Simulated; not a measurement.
Species: Ra VIII. Configuration: [Xe] 4f14 5d(3/2: 4, 5/2: 5) 6s2 6p(1/2: 2, 3/2: 0) (not the ground configuration). Calculated with a radial shooting solver on a logarithmic mesh with Libxc functionals: Dirac Kohn-Sham, relativistic LDA (MacDonald-Vosko exchange, VWN5 correlation), spin-unpolarised, spherical densities, finite nucleus; Fermi nuclear charge, rms radius 5.7211 fm.

X-ray form factor f0, the Fourier transform of the density (f0(0) = 81):

| sin(theta)/lambda (1/angstrom) | f0 (electrons) |
|---|---|
| 0.05 | 80.406 |
| 0.1 | 78.702 |
| 0.15 | 76.102 |
| 0.2 | 72.893 |
| 0.25 | 69.368 |
| 0.3 | 65.768 |
| 0.4 | 58.941 |
| 0.5 | 52.976 |
| 0.6 | 47.865 |
| 0.8 | 39.658 |
| 1 | 33.379 |
| 1.25 | 27.250 |
| 1.5 | 22.520 |
| 2 | 16.617 |

Time and hardware: the calculation behind this took 0.22 s of wall time on one thread (processor not recorded).
